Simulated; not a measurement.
Program: an electronic-structure code. Geometries: PBE0-D4/def2-TZVP. ΔE: electronic, gas phase. CCSD(T)/CBS is the MP2 limit (def2-TZVPP, def2-QZVPP) plus CCSD(T) − MP2 in def2-TZVPP, frozen cores. DFT in def2-TZVPP. B3LYP here is the variant with VWN-RPA as its local correlation; programs differ in this. Each species was taken in one conformer, which may not be the lowest.

`CB(N)[SiH2]Cl` + `BNC` → `BN(C)[SiH2]Cl` + `CBN`  (cleavage of the Si–B bond)

| level | ΔE (kJ/mol) | difference from CCSD(T)/CBS |
| --- | --- | --- |
| r2SCAN-D4 | -57.3 | 6.9 |
| PBE0-D4 | -50.5 | 13.7 |
| B3LYP-D4 | -59.5 | 4.7 |
| ωB97X-V | -60.0 | 4.2 |
| B2PLYP | -63.4 | 0.8 |
| PBE | -42.4 | 21.8 |
| r2SCAN | -57.0 | 7.2 |
| PBE0 | -49.0 | 15.2 |
| B3LYP | -56.3 | 7.9 |
| HF/def2-TZVPP | -72.8 | -8.6 |
| MP2/def2-TZVPP | -72.3 | -8.1 |
| CCSD/def2-TZVPP | -65.0 | -0.8 |
| HF/def2-QZVPP | -74.1 | -9.9 |
| SCS-MP2/def2-QZVPP | -71.9 | -7.7 |
| HF/CBS(def2) | -74.3 | -10.1 |
| CCSD/CBS(def2) | -65.0 | -0.8 |
| CCSD(T)/CBS | -64.2 | 0 |

Largest T1 diagnostic among the species: 0.012.

From PBE to PBE0 (25 % exact exchange), in def2-TZVPP and without D4, ΔE moves by −6.5 kJ/mol. The D4 term adds −3.2 kJ/mol with B3LYP and −1.5 kJ/mol with PBE0; it sums over pairs of atoms, weighted by their polarisabilities, and B3LYP, whose exchange is more repulsive, gets the larger term.

CCSD(T)/CBS has its own doubt, a few kJ/mol and more with outer-core shells, so smaller differences from it don't rank the levels.

Wall times of runs on species here (9 to 12 atoms): PBE0-D4/def2-TZVPP single point (4 runs), 0.85 to 3.6 s each; r2SCAN-D4/def2-TZVPP single point (4 runs), 1.5 to 4.9 s each; PBE0-D4/def2-TZVP relaxation (4 runs), 4.7 to 40 s each; CCSD(T)/def2-TZVPP single point (4 runs), 10 s to 2.6 min each. They ran on 2 to 4 threads of Arm Neoverse V2 or Intel Xeon Platinum 8259CL (where recorded). Some hosts were shared, and the program was a development build.
